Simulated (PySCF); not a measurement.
**Level dependence for `C[P](C)(C)->[Au][I]`, C₃H₉AuIP**

Geometry (Å), atoms numbered from 1 in this order:
```xyz
15

C     0.387   -1.377    0.676
P     0.155    0.258   -0.099
C    -0.625    1.265    1.207
C    -1.178   -0.010   -1.315
Au    2.058    1.155   -0.974
I     4.227    2.147   -1.975
H    -0.564   -1.763    1.076
H     0.782   -2.080   -0.072
H     1.122   -1.293    1.489
H     0.089    1.406    2.031
H    -0.877    2.254    0.798
H    -1.538    0.782    1.588
H    -0.812   -0.675   -2.111
H    -2.062   -0.460   -0.838
H    -1.452    0.951   -1.772
```

Two-component X2C with spin–orbit coupling, PySCF, PBE0-D3(BJ)/def2-SVP geometry. At B3LYP/pcSseg-1 (x2c-TZVPall-2c with free s on Au, x2c-TZVPall-2c with free s on I), spin–orbit X2C: σ(Au, atom 5), ppm = 11904; Vzz(Au, atom 5), au = -5.859.

Q: How do these values move with BHandHLYP; KT2; PBE?

A: 
```csv
level,"σ(Au, atom 5), ppm","Vzz(Au, atom 5), au",basis functions
BHandHLYP,12221,-7.809,327
KT2,11766,-4.678,327
PBE,11647,-4.700,327
```

σ(Au, atom 5), ppm: from 11647 (PBE) to 12221 (BHandHLYP). Vzz(Au, atom 5), au: from -7.809 (BHandHLYP) to -4.678 (KT2).

Cost: 4 timed runs behind this (inputs of 15 atoms) needed 5.1 to 20 min of wall time each, on one thread of Arm Neoverse V1. The hosts were shared with other jobs.
